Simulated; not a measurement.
Species: the molybdenum ion Mo4+. Configuration: [Kr] 4d1.5 5s0.5 (fractional occupations, a model configuration).

All-electron calculation, scalar-relativistic Kohn-Sham, PBEsol, spin-polarised, spherical densities, point nucleus; open shells are filled with parallel spins first (spin-orbit coupling, left out, can overturn this in heavy ions). Program: a radial shooting solver on a logarithmic mesh with Libxc functionals.

Energy parts (eV):
part                       energy
total                 -110016.326
kinetic                113434.950
electron-nucleus      -263278.288
Hartree                 43083.648
exchange-correlation    -3256.635

Orbitals (lengths in bohr, moments of r in powers of bohr; <r^-3> diverges for s and p1/2; r(90%) holds 90 % of the orbital's charge):
\begin{tabular}{lrrrrrr}
orbital & occ. & eigenvalue (eV) & <r^-3> & <r^2> & <1/r> & r(90%) \\ \hline
1s up & 1 & -19861.83 & - & 0.001670 & 43.53 & 0.0630 \\
1s down & 1 & -19861.81 & - & 0.001670 & 43.53 & 0.0630 \\
2s up & 1 & -2850.388 & - & 0.02788 & 9.800 & 0.238 \\
2s down & 1 & -2850.142 & - & 0.02788 & 9.800 & 0.238 \\
2p up & 3 & -2554.182 & 2549 & 0.02194 & 9.529 & 0.218 \\
2p down & 3 & -2553.993 & 2549 & 0.02194 & 9.530 & 0.218 \\
3s up & 1 & -527.6561 & - & 0.2109 & 3.365 & 0.634 \\
3s down & 1 & -527.4974 & - & 0.2108 & 3.365 & 0.634 \\
3p up & 3 & -430.6363 & 424.8 & 0.2158 & 3.202 & 0.651 \\
3p down & 3 & -430.4599 & 424.8 & 0.2158 & 3.202 & 0.651 \\
3d up & 5 & -272.7741 & 56.48 & 0.2071 & 2.970 & 0.663 \\
3d down & 5 & -272.5229 & 56.48 & 0.2069 & 2.971 & 0.663 \\
4s up & 1 & -114.2060 & - & 1.330 & 1.256 & 1.57 \\
4s down & 1 & -112.8718 & - & 1.321 & 1.261 & 1.57 \\
4p up & 3 & -87.5161 & 65.55 & 1.608 & 1.129 & 1.74 \\
4p down & 3 & -86.0423 & 66.40 & 1.595 & 1.135 & 1.74 \\
4d up & 1.5 & -48.9017 & 5.791 & 2.602 & 0.8733 & 2.27 \\
4d down & 0 & -47.1744 & 5.898 & 2.581 & 0.8791 & 2.27 \\
5s up & 0.5 & -38.1664 & - & 6.855 & 0.5330 & 3.51 \\
5s down & 0 & -36.4135 & - & 6.886 & 0.5301 & 3.52 \\
5p up & 0 & -30.9275 & 13.40 & 8.786 & 0.4703 & 3.99 \\
5d up & 0 & -20.7427 & 1.305 & 14.78 & 0.3685 & 5.18 \\
4f up & 0 & -19.6502 & 0.1746 & 9.244 & 0.4293 & 4.35 \\
\end{tabular}

The highest occupied level is 5s up at -38.166 eV. The configuration is held as typed, so some empty levels lie below it. Spin moment in Bohr magnetons: 2. The density falls to 0.001 e/bohr^3 at r = 3.38 bohr.

The calculation behind this took 0.23 s (wall time) on one thread of Intel Xeon Platinum 8375C. The host was shared with other jobs.
